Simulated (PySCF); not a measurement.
## Peak assignment

Atoms are numbered as in `[SiH3:1][O:2][CH2:3][O:4][C:5]1=[C:6]([SiH2:7][Cl:8])[CH2:9]1` (H(Xn): hydrogen on atom n).

PySCF calculation with geometry: GFN2-xTB and NMR shieldings at PBE0/pcSseg-1/GIAO; a single conformation, in vacuum, fast rotation and ring inversion assumed for equivalent nuclei, no relativistic terms.

δ = σ(ref) − σ, references computed at the same level: TMS for $^{13}$C (σ = 186.93 ppm), $^{1}$H (σ = 31.72 ppm).

**Question.** Assign these signals to the numbered atoms. $^{13}$C{$^{1}$H} NMR (computed): δ 167.1 (C), 93.4 (CH2), 77.4 (C), 17.5 (CH2).

**Answer.** 
167.1 → C5, alkene carbon bearing oxygen: an sp2 carbon further deshielded by the attached heteroatom
93.4 → C3, sp3 carbon bearing two oxygens: 2 electronegative neighbours deshield it
77.4 → C6, β carbon of an enol-ether or enamine type C=C: the O or N lone pair pushes π density onto this β carbon and shields it
17.5 → C9, three-membered-ring carbon: carbons of three-membered rings are unusually shielded

**Question.** Assign these signals to the numbered atoms. $^{1}$H NMR (300 MHz, computed): δ 5.65 (s, 2H), 5.44 (s, 2H), 4.70 (s, 3H), 1.86 (s, 2H).

**Answer.** 
5.65 → H(C3), hydrogen on an sp3 carbon bearing two oxygens: its carbon carries O, hence the downfield position
5.44 → H(Si7), hydrogen on a silicon bonded to C, Cl
4.70 → H(Si1), hydrogen on a silicon bonded to O
1.86 → H(C9), hydrogen on a three-membered-ring carbon

Shifts are as computed. Against solution values, carbons near 30 ppm lie about +3 ppm off and those near 130 ppm about +5 ppm. Of 1211 compounds with measured shifts, 218 miss one by over three times the rms of a fit or turn the order of signals round; such compounds aren't used in these exercises. No couplings were computed; multiplicities are counted from neighbouring protons, with m where these are inequivalent, close in shift, in a saturated or five-membered ring or joined by F or P, and br s for small geminal =CH2 splittings.

Run time: the PBE0/pcSseg-1 NMR shielding run behind this (18 atoms in its input) needed 53 s of wall time on one thread of Arm Neoverse V1, with a peak memory of 0.99 GiB. The host was shared, so the time is rough.
